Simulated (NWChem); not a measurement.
System: Al$_{2}$F$_{6}$; SMILES of its parts [F][Al]([F])[F].[F][Al]([F])[F]

The following NWChem deck was run.

```
start job
memory heap 200 mb stack 900 mb global 1100 mb
geometry units angstroms noautoz
  Al     0.000000     1.378695     0.000000
  Al     0.000000    -1.378695     0.000000
  F      0.000000     0.000000     1.180686
  F      1.442870     2.159553     0.000000
  F     -1.442870     2.159553     0.000000
  F      0.000000     0.000000    -1.180686
  F      1.442870    -2.159553     0.000000
  F     -1.442870    -2.159553     0.000000
end
basis spherical
  * library 6-311g**
end
dft
  xc xtpss03 ctpss03
  iterations 150
  mulliken
end
task dft energy
```

The geometry was optimised at B3LYP/6-31G* (spherical d).

Q: Give the results of this calculation. (TPSS/6-311G** (spherical d).) Quantities: basis functions; energy (Ha); highest occupied level (eV); orbital gap (eV).

A: The number of basis functions comes out as 160. The energy (Ha) comes out as -1084.67 and the highest occupied level (eV) is -9.90. The orbital gap (eV) is 7.83.
